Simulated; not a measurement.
Input (RI-MP2/aug-cc-pVQZ):
A basis named .json is the Basis Set Exchange file of that set.

Input:
```yaml
crystal:
  periodic: [false, false, false]
  atoms:
    - {symbol: C, position_ang: [-0.82880747, -0.85321887, 0.09333913]}
    - {symbol: C, position_ang: [-0.92924405, 0.62460597, -0.23543664]}
    - {symbol: C, position_ang: [0.34001918, 0.13822213, 0.40950566]}
    - {symbol: N, position_ang: [1.51629915, 0.19488341, -0.33550768]}
    - {symbol: H, position_ang: [-0.64568999, -1.52977438, -0.73414714]}
    - {symbol: H, position_ang: [-1.46790648, -1.24046512, 0.88781194]}
    - {symbol: H, position_ang: [-1.63577576, 1.22445929, 0.33362985]}
    - {symbol: H, position_ang: [-0.82635303, 0.90803235, -1.27729542]}
    - {symbol: H, position_ang: [0.33128085, 0.35172249, 1.50536208]}
    - {symbol: H, position_ang: [2.13854425, -0.53581382, 0.02874361]}
basis:
  gaussian:
    orbitals: aug-cc-pVQZ
    fitting: {mean_field: def2-universal-jkfit, correlation: aug-cc-pVQZ-RIFIT.json}
total_charge: -1
magnetization: {spin_polarized: false}
correlation: {method: mp2, electrons: outside_noble_gas}
```

Output:

```
Functional definition: HF
integrals: 1.23 GiB planned
410 factors; integrals over basis functions are off by at most 3.9e0 eV
mean field: 2.68 GiB planned
mean field evaluation 1: about -4663.8139 eV, gradient 3.2e1 eV
mean field evaluation 2: about -4665.9245 eV, gradient 1.8e1 eV
mean field evaluation 4: about -4666.7199 eV, gradient 1.0e0 eV
mean field -4666.72426805 eV, -171.4989536317 hartree, gradient 3.6e-6 eV, S^2 0.000000; 0 other end points of the search recorded, 0 dependent functions left out
4 core orbitals not correlated
1152 factors; their error is unknown
reference -4666.72426805 eV, -171.4989536317 hartree; 12, 12 occupied and 580, 580 virtual orbitals, 1152 factors
second order -21.82548668 eV of doubles, -0.00000000 eV of singles
Total energy: -4688.54975474 eV, -172.3010254734 hartree
```

It need not be the lowest isomer of its formula. Whether it binds its extra electron was not tested at this geometry.
